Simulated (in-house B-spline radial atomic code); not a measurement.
Whole-atom quantities along the 99-electron series, configuration [Rn] 5f13. Breit and QED terms are first order and not part of the total energy; the density at the nucleus is averaged over the nuclear charge. Computed with a radial B-spline atomic code at the basis-set limit: Dirac-Hartree-Fock, average of the configuration, finite nuclei.

For ions that NIST doesn't list, the configuration is carried over from the isoelectronic series.

```
  ion    Z  E/Z² (Eh)  Σ<r²> (bohr²)  n(0)/Z³ (bohr⁻³)  Lamb diamagnetic shielding (ppm)  repulsion over attraction  Breit energy (eV)  vacuum polarisation (eV)  Dirac less non-relativistic energy (Eh)
 Md2+  101    -3.5087         51.373            11.039                           16655.1                    0.13279            1405.09                    -384.8                                 -3761.91
 No3+  102    -3.5313         46.693             11.66                           16977.5                    0.13164            1458.39                    -410.3                                 -3951.54
 Lr4+  103          ?              ?                 ?                                 ?                          ?                  ?                         ?                                        ?
 Rf5+  104    -3.5769         39.842            12.969                             17641                     0.1292            1570.26                   -466.49                                 -4356.51
 Db6+  105    -3.6001         37.172            13.726                           17983.8                    0.12792            1629.03                   -497.76                                 -4573.16
 Sg7+  106    -3.6235         34.844            14.538                           18334.5                     0.1266            1689.75                   -531.27                                 -4799.69
 Bh8+  107    -3.6471         32.786            15.407                           18693.5                    0.12526            1752.52                   -567.22                                 -5036.54
 Hs9+  108     -3.671         30.949            16.371                           19061.9                    0.12389            1817.45                   -605.96                                 -5284.49
Mt10+  109    -3.6951         29.295             17.26                           19437.6                    0.12251            1884.42                   -646.74                                 -5542.48
Ds11+  110    -3.7195         27.795             18.26                           19823.7                     0.1211            1953.73                   -690.77                                 -5812.65
Rg12+  111          ?              ?                 ?                                 ?                          ?                  ?                         ?                                        ?
Cn13+  112    -3.7693         25.172            20.614                           20630.5                    0.11822            2099.82                   -789.74                                 -6391.99
Fl15+  114          ?              ?                 ?                                 ?                          ?                  ?                         ?                                        ?
Mc16+  115    -3.8467          21.96            24.845                           21932.7                    0.11375            2339.01                   -968.36                                 -7365.56
Lv17+  116    -3.8733         21.039            26.441                           22394.1                    0.11223            2424.57                  -1037.13                                 -7720.51
Ts18+  117    -3.9004          20.18            28.218                             22872                    0.11069             2513.4                  -1111.76                                 -8092.78
Og19+  118     -3.928         19.376            30.138                           23366.5                    0.10913            2605.61                  -1192.37                                 -8482.73
```

(1) Fill in the row of Lr4+.

(2) Fill in the row of Rg12+.

(3) Fill in the row of Fl15+.

(4) With what power of Z does the column «Dirac less non-relativistic energy (Eh)» change over this range?

## Answers

(1) E/Z² (Eh): -3.554; Σ<r²> (bohr²): 42.958; n(0)/Z³ (bohr⁻³): 12.263; Lamb diamagnetic shielding (ppm): 17305.5; repulsion over attraction: 0.13045; Breit energy (eV): 1513.39; vacuum polarisation (eV): -437.31; Dirac less non-relativistic energy (Eh): -4149.28.

(2) E/Z² (Eh): -3.7442; Σ<r²> (bohr²): 26.426; n(0)/Z³ (bohr⁻³): 19.423; Lamb diamagnetic shielding (ppm): 20221.9; repulsion over attraction: 0.11967; Breit energy (eV): 2025.55; vacuum polarisation (eV): -738.63; Dirac less non-relativistic energy (Eh): -6096.06.

(3) E/Z² (Eh): -3.8205; Σ<r²> (bohr²): 22.95; n(0)/Z³ (bohr⁻³): 23.29; Lamb diamagnetic shielding (ppm): 21484.6; repulsion over attraction: 0.11526; Breit energy (eV): 2256.37; vacuum polarisation (eV): -904.05; Dirac less non-relativistic energy (Eh): -7025.74.

(4) A fit of the logarithm of its size against log Z from Z = 101 to 118 has slope 5.22. An unscreened hydrogenic electron would give 4 at low Z; screening makes the apparent power larger near the neutral end, and relativity raises it again at high Z.

Timing: 34 timed runs behind this took 0.08 to 3.5 s of wall time each (median 0.79 s), on one thread (processor not recorded).
